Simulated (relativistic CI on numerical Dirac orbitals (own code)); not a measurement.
Computed by Dirac-Coulomb-Breit CI, KLI orbitals optimised for each configuration, QED by a radiative potential, unscaled Slater integrals (own radial code, finite nucleus).

The strongest absorption lines from the ground level of an ion, among the configurations computed and to levels below about 37000 eV (vacuum wavelength in Å, gf): 0.4120 (0.21), 0.5145 (0.13), 0.5146 (0.16), 0.5207 (0.92), 0.5535 (0.11), 0.5557 (0.38), 1.9372 (0.32), 1.9378 (0.61).

(1) Which ion is it?
A. Es XCV
B. Bh CIII
C. Pa LXXXVII
D. Mc CXI

Results:

(1) A. Es XCV has 5 electrons and the ground level 2s2.2p 2P°_1/2; the strongest line goes to 2s2.3d 2D_3/2. The pattern of lines fixes the number of electrons, and along that sequence the line energies rise steadily with the charge (about as its square where n changes within one kind of shell, about linearly where n is kept but much faster in heavy ions where fine structure, which grows about as Z⁴, sets the gap, and irregularly where shells cross), which fixes Z. Configurations outside the model, such as inner-shell arrays, can give stronger lines. At this charge energies of transitions that change n are usually good to better than 1 %, and those within a shell (Δn = 0) to a few per cent.

LS names give the leading component of a level, which can be under half, so a name can repeat, a term be missing and a line seem to break the LS rules.

Time and hardware: the run behind this took 0.7 s (wall time) on one thread (processor not recorded).
